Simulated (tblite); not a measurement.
Species: C2H8OSeSi.
Atom-mapped SMILES: `[CH3:1][O:2][CH2:3][SiH2:4][SeH:5]` (hydrogens: H6, H7, H8 on C1; H9, H10 on C3; H11, H12 on Si4; H13 on Se5)

Computed with GFN2-xTB (tblite), gas phase: L-BFGS steps from a force-field or distance-geometry start until the largest atomic force falls under 0.01 eV/Å.

The end geometry, which sets the zero of energy:
```
atom  x, y, z in Å
C1     -1.5435    1.2495    0.5036
O2     -0.3806    0.6715   -0.0302
C3     -0.2559   -0.7100    0.2413
Si4     1.3980   -1.2629   -0.5393
Se5     2.8019    0.4920   -0.2579
H6     -1.5617    1.1614    1.5972
H7     -1.5310    2.3008    0.2217
H8     -2.4425    0.7715    0.0966
H9     -1.0995   -1.2615   -0.1917
H10    -0.2763   -0.8835    1.3255
H11     1.9334   -2.4219    0.1700
H12     1.2109   -1.5391   -1.9625
H13     1.7424    1.4328   -0.0705
```

**Question.** These geometries come from the run, each turned onto the end geometry. Order them by energy, lowest first.
A.
```
atom  x, y, z in Å
C1     -1.5941    1.2119    0.4158
O2     -0.4072    0.6363   -0.0651
C3     -0.2237   -0.7015    0.3513
Si4     1.3594   -1.2392   -0.5592
Se5     2.9093    0.3610   -0.1057
H6     -1.5875    1.2595    1.5136
H7     -1.6428    2.2159   -0.0032
H8     -2.4714    0.6341    0.0925
H9     -1.0923   -1.3033    0.0607
H10    -0.1366   -0.7555    1.4439
H11     1.8686   -2.5216   -0.0828
H12     1.0663   -1.2094   -1.9885
H13     1.9476    1.4125    0.0304
```
B.
```
atom  x, y, z in Å
C1     -1.5738    1.2368    0.4559
O2     -0.4043    0.6654   -0.0702
C3     -0.2297   -0.6917    0.2832
Si4     1.3793   -1.2526   -0.5740
Se5     2.8476    0.4407   -0.2279
H6     -1.5674    1.2012    1.5521
H7     -1.6000    2.2728    0.1225
H8     -2.4648    0.7112    0.0927
H9     -1.0840   -1.2896   -0.0562
H10    -0.1737   -0.7922    1.3759
H11     1.8908   -2.4595    0.0691
H12     1.1471   -1.4352   -2.0049
H13     1.8285    1.3933    0.0856
```
C.
```
atom  x, y, z in Å
C1     -1.6827    1.1958    0.4505
O2     -0.5076    0.6393   -0.0840
C3     -0.2528   -0.6855    0.3360
Si4     1.3602   -1.1910   -0.5469
Se5     3.0322    0.2399    0.0174
H6     -1.6314    1.2534    1.5458
H7     -1.7618    2.1996    0.0362
H8     -2.5709    0.6120    0.1723
H9     -1.0791   -1.3462    0.0424
H10    -0.1719   -0.7249    1.4303
H11     1.8129   -2.4955   -0.0763
H12     1.1347   -1.1502   -1.9883
H13     2.3138    1.4539   -0.2317
```
D.
```
atom  x, y, z in Å
C1     -1.5845    1.2284    0.4271
O2     -0.4006    0.6507   -0.0589
C3     -0.2180   -0.6958    0.3315
Si4     1.3677   -1.2394   -0.5766
Se5     2.8766    0.3997   -0.1471
H6     -1.5924    1.2477    1.5239
H7     -1.6237    2.2442    0.0359
H8     -2.4672    0.6704    0.0911
H9     -1.0828   -1.2992    0.0326
H10    -0.1286   -0.7687    1.4239
H11     1.8706   -2.5012   -0.0476
H12     1.1105   -1.3269   -2.0112
H13     1.8680    1.3908    0.0794
```
E.
```
atom  x, y, z in Å
C1     -1.6926    1.1588    0.4751
O2     -0.5162    0.7185   -0.1420
C3     -0.2238   -0.6013    0.3061
Si4     1.3537   -1.1644   -0.5020
Se5     3.0669    0.1847    0.1630
H6     -1.6027    1.1999    1.5808
H7     -1.9119    2.1950    0.1192
H8     -2.5601    0.5283    0.1924
H9     -1.0336   -1.3043   -0.0035
H10    -0.0935   -0.6357    1.4104
H11     1.6361   -2.5537   -0.0751
H12     1.2112   -1.1254   -1.9545
H13     2.3623    1.4003   -0.4661
```

**Answer.** B (0.005 eV), D (0.009 eV), A (0.017 eV), C (0.044 eV), E (0.255 eV).

In the order of the answer:

```
step  E above end (eV)  largest force (eV/Å)  rms force component (eV/Å)  rms distance from end (Å)  rms bond change (Å)  bond most changed (Å)
  72             0.005                  0.03                       0.011                      0.105                0.001          C3–Si4 -0.003
  59             0.009                  0.06                       0.023                      0.169                0.002          C3–Si4 -0.004
  42             0.017                  0.09                       0.031                      0.209                0.003         Si4–Se5 +0.009
  26             0.044                  0.08                       0.029                      0.293                0.003         Si4–Se5 +0.007
   0             0.255                  1.30                       0.482                      0.363                0.038         Se5–H13 +0.110
```

What follows is the cost of the whole relaxation. On one thread, AMD EPYC (x86_64), shared host with 64 logical CPUs at a one-minute load of 58, this took 1.0 s of wall time.
